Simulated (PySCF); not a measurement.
C5H4F2O, SMILES C1(OC=C([C@H]1F)F)=C.

Geometry: PBE-D3(BJ)/def2-SVP. The structure was generated by enumeration; whether it is a known compound was not checked. The values are those of a single conformer.

Two levels are set side by side: TDA-PBE/def2-SVPD (PySCF) and TDA-B3LYP/def2-SVPD (PySCF). Vertical, same geometry. The lowest singlet is HOMO→LUMO 86 % with PBE and HOMO→LUMO 91 % with the other functional; states are paired by order. Differences are taken from unrounded values.

```tsv
quantity	TDA-B3LYP	TDA-PBE	TDA-PBE minus TDA-B3LYP
lowest singlet excitation (eV)	4.74	4.18	-0.56
lowest triplet excitation (TDA) (eV)	3.30	3.08	-0.22
first bright state (f over 0.05) (eV)	4.74	4.18	-0.56
its oscillator strength	0.11	0.07	-0.04
```

Functionals without exact exchange tend to place singlet excitations lower, as here. Differences between two approximate levels are no errors against the true value.

Rough cost on one machine, each run with all the roots and properties that it gave: TDA-B3LYP against TDA-PBE within a factor of 2.
